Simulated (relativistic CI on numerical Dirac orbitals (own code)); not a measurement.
# Energy levels of Rf LXIX

These numbers are calculated, not measured: Dirac-Coulomb-Breit CI, orbitals from a KLI potential per configuration, model QED (radiative potential, 1s self-energy scaled to tabulated hydrogen-like ionisation energies), unscaled Slater integrals (own radial code, finite nucleus).

Configuration list (outside the closed core [Ar] 3d10): 4s2 4p6, 4s2 4p5 4d, 4s2 4p5 4f, 4s 4p6 4d, 4s 4p6 4f, 4s2 4p5 5s, 4p6 4d 4f, 4s2 4p5 5p, 4s2 4p5 5d, 4s 4p6 5s, 4s2 4p5 5f, 4s2 4p5 5g, 4s 4p6 5p, 4p6 4f 5s, 4s 4p6 5d, 4s2 4p5 6s, 4s 4p6 5f, 4s2 4p5 6p, 4s 4p6 5g, 4s2 4p5 6d, 4s2 4p5 6f, 4p6 4d2, 4p5 4d3, 4p5 4d2 4f, 4p5 4d2 5s, 4p5 4d2 5p, 4p6 4f2, 4p5 4d 4f2, 4p5 4f3, 4p5 4f2 5s, 4p5 4f2 5p, 4p6 4d 5s, 4p5 4d 4f 5s, 4p5 4d 5s2, 4p5 4d 5s 5p. Double excitations out of closed p, d and f shells are left out; levels of such configurations are missing from the list, as are those of other unlisted configurations, and high levels can miss mixing partners. These lack a partner that the ground configuration has and come out too high: 4s2 4p5 5d, 4s2 4p5 5f, 4s2 4p5 5g, 4s2 4p5 6s, 4s2 4p5 6p.

```tsv
No.	Configuration	Term	J	E (10³ cm⁻¹)	%	Next component (%)	Landé g	Lifetime (s)
1	4s2 4p6	1S	0	0.0	100			
2	4s2 4p5 4d	3P°	0	2097.2	100			
3	4s2 4p5 4d	3P°	1	2177.9	63	35 3D°	1.129	2.26e-11
4	4s2 4p5 4d	3F°	3	2195.5	55	38 1F°	1.057	1.60e-02
5	4s2 4p5 4d	3D°	2	2216.2	53	19 3F°	1.060	1.64e-03
6	4s2 4p5 4d	3F°	4	3068.3	100		1.239	1.38e-07
7	4s2 4p5 4d	1D°	2	3102.6	47	42 3P°	1.198	1.15e-07
8	4s2 4p5 4d	3D°	3	3171.7	70	28 1F°	1.225	1.07e-07
9	4s2 4p5 4d	1P°	1	3404.6	58	23 3P°	1.010	2.46e-13
10	4s2 4p5 4f	3D	1	5601.7	100		0.490	7.17e-13
11	4s2 4p5 4f	3G	4	5673.5	55	42 1G	1.026	6.33e-13
12	4s2 4p5 4f	3D	2	5680.4	56	42 3F	0.944	6.65e-13
13	4s2 4p5 4f	3F	3	5719.2	51	23 3G	0.990	6.05e-13
14	4s2 4p5 4f	3G	5	5931.7	100		1.190	1.08e-12
15	4s2 4p5 4f	1F	3	5974.9	45	41 3D	1.130	1.10e-12
16	4s2 4p5 4f	3F	4	6022.4	71	25 1G	1.169	1.05e-12
17	4s2 4p5 4f	1D	2	6028.2	63	23 3D	0.983	1.28e-12
18	4s2 4p5 4d	3F°	2	7008.9	74	21 1D°	0.755	3.55e-10
19	4s2 4p5 4d	3D°	1	7258.5	46	40 1P°	0.828	4.21e-14
20	4s2 4p5 4d	3P°	2	7941.9	47	37 3D°	1.274	3.77e-10
21	4s2 4p5 4d	3F°	3	7974.9	43	34 1F°	1.099	2.98e-10
22	4s 4p6 4d	3D	1	8752.0	100		0.488	4.07e-14
23	4s 4p6 4d	3D	2	8798.0	67	33 1D	1.098	4.23e-14
24	4s 4p6 4d	3D	3	9652.4	98	1 4s2 4p5 4f 3F	1.319	4.38e-14
25	4s 4p6 4d	1D	2	9762.6	67	32 3D	1.043	4.31e-14
26	4s2 4p5 4f	3G	3	10505.3	73	19 1F	0.815	6.28e-13
27	4s2 4p5 4f	3F	2	10597.8	44	34 1D	0.879	5.46e-13
28	4s2 4p5 4f	3D	3	10814.2	53	30 3F	1.193	6.30e-13
29	4s2 4p5 4f	3G	4	10819.3	41	34 1G	1.073	1.10e-12
30	4s 4p6 4f	3F°	2	12236.3	100		0.657	4.29e-14
```

Energies count from the lowest computed level; ° marks odd parity; lifetimes are radiative, by E1, M1, E2, M2, E3 decay to levels of this space only; some are left blank where a channel outside the calculation adds to the decay or the decay crosses a small, uncertain gap.

The mean weight of the leading LS term, summed over parents, in these 30 levels is 68 %, and that of the leading jj configuration (from the same eigenvectors) 99 %, so jj coupling describes them better and the LS labels are nominal.

At this charge energies of transitions that change n are usually good to better than 1 %, and those within a shell (Δn = 0) to a few per cent.

LS names give the leading component of a level, which can be under half, so a name can repeat, a term be missing and a line seem to break the LS rules.

Timing: the calculation behind this took 3.2 s of wall time on one thread of AMD EPYC 9R14 (Zen 4). The host was shared with other jobs, which can slow a run.
